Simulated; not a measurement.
Starting geometry of a relaxation: C2H9NSi (intended: SMILES CN(C)[SiH3]), bond Si4-H11 stretched by 0.9 A.

```xyz
13

C     -0.3291     1.4025     0.2333
N     -0.0865     0.2246    -0.6085
C     -1.1729    -0.7482    -0.4406
Si     1.4802    -0.5389    -0.1338
H     -1.2804     1.8933    -0.0652
H     -0.3891     1.1299     1.3114
H      0.4817     2.1493     0.0898
H     -2.1393    -0.2957    -0.7512
H     -1.0014    -1.6306    -1.0947
H     -1.2590    -1.0875     0.6166
H      1.3890    -1.2146     2.1371
H      1.7333    -1.7127    -0.9827
H      2.5735     0.4285    -0.3117
```
Charge 0, spin multiplicity 1.

Method: PBE0/def2-TZVP, restricted.

After 12 energy evaluations the energy has fallen by 57.3 kcal/mol and the intended bonds are there. Against the start: Newly counted as bonds: Si4–H11 (2.37 → 1.50 Å). The end point (Cs): minimum.

Final geometry:
Distances (Å): C1–N2 1.442, C1–H5 1.097, C1–H6 1.101, C1–H7 1.092, N2–C3 1.442, N2–Si4 1.718, C3–H8 1.097, C3–H9 1.092, C3–H10 1.101, Si4–H11 1.497, Si4–H12 1.487, Si4–H13 1.487; angles (°): N2–C1–H5 110.4, N2–C1–H6 112.8, N2–C1–H7 110.5, H5–C1–H6 107.4, H5–C1–H7 107.6, H6–C1–H7 107.9, C1–N2–C3 113.7, C1–N2–Si4 121.0, C3–N2–Si4 121.0, N2–C3–H8 110.4, N2–C3–H9 110.5, N2–C3–H10 112.8, H8–C3–H9 107.6, H8–C3–H10 107.4, H9–C3–H10 107.9, N2–Si4–H11 115.4, N2–Si4–H12 108.0, N2–Si4–H13 108.0, H11–Si4–H12 107.2, H11–Si4–H13 107.2, H12–Si4–H13 111.2.

Bonds are judged by distance (1.2 times the sum of covalent radii, 1.32 for bridging hydrogen, 1.5 where pieces are held stiffly; atoms across a flat four-ring of two O, N, S or halogen bridges, and doubly bridged s-block atoms, are not joined).

The first relaxation and Hessian took about 2.4 core-minutes (a rough figure).
